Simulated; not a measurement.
Reactions of C₃H₆ClIn, SMILES `C=C[CH2][InH][Cl]`.

Calculated with an electronic-structure code (gas phase, PBE0-D4/def2-TZVP geometries, no zero-point term in ΔE). CCSD(T)/CBS is the MP2 limit (def2-TZVPP, def2-QZVPP) plus CCSD(T) − MP2 in def2-TZVPP, frozen cores. This one scheme is used for every species. DFT in def2-TZVPP. B3LYP here is the variant with VWN-RPA as its local correlation; programs differ in this. Triplets are unrestricted, without spin–orbit coupling. def2 core potentials past Kr. For I, In, Se outer-core shells are correlated without core-valence functions, which leaves a few kJ/mol of doubt a bond. Scalar relativity is left out up to krypton. Each species was taken in one conformer, which may not be the lowest.

| reaction | ωB97X-V (kcal/mol) | B3LYP-D4 (kcal/mol) | r2SCAN-D4 (kcal/mol) | CCSD(T)/CBS(def2) (kcal/mol) |
| --- | --- | --- | --- | --- |
| `C=C[CH2][InH][Cl]` + `CC(C)N` → `CC(C)[NH][InH][Cl]` + propene | -7.4 | -6.6 | -6.5 | -7.7 |
| `C=C[CH2][InH][Cl]` + NH₃ → `[NH2][InH][Cl]` + propene | -7.2 | -5.6 | -5.6 | -5.7 |
| `C=C[CH2][InH][Cl]` + `[AlH2][S][SiH3]` → `C=C[SiH2][S][AlH2]` + `[CH3][InH][Cl]` | -8.9 | -8.5 | -8.4 | -8.6 |
| `C=C[CH2][InH][Cl]` → `C=[CH][InH][Cl]` + `[CH2]` (triplet) | 108.0 | 105.1 | 101.9 | 106.4 |
| `C=C[CH2][InH][Cl]` + `CC[SeH]` → `C=C[Se]CC` + `[CH3][InH][Cl]` | -0.4 | -0.4 | -0.9 | -0.2 |
| `C=C[CH2][InH][Cl]` + H₂Se → `[Cl][InH][SeH]` + propene | -29.9 | -29.7 | -29.8 | -29.4 |
| `C=C[CH2][InH][Cl]` + H–F → `[F][InH][Cl]` + propene | -19.7 | -18.1 | -18.5 | -15.6 |
| `C=C[CH2][InH][Cl]` + HI → `[Cl][InH][I]` + propene | -37.7 | -37.0 | -37.3 | -37.4 |
| `C=C[CH2][InH][Cl]` + H₂ → `[CH3][InH][Cl]` + ethylene | -12.6 | -11.5 | -10.6 | -11.4 |
| `C=C[CH2][InH][Cl]` + H₂O → `[OH][InH][Cl]` + propene | -12.3 | -10.9 | -11.4 | -9.9 |

Largest T1 diagnostic: 0.015, for `[OH][InH][Cl]`.

Wall-clock times of runs on species here (2 to 15 atoms): PBE0-D4/def2-TZVPP single point (23 runs), 0.05 to 12 s each on 2 to 4 threads, plus one NVIDIA H100 GPU for 2 of the runs; PBE0-D4/def2-TZVP vibrational analysis (19 runs), 0.15 s to 4 min each on 2 to 4 threads. They ran on various AMD EPYC, Arm Neoverse and Intel Xeon processors (where recorded). Some hosts and some GPUs were shared, and the program was a development build.
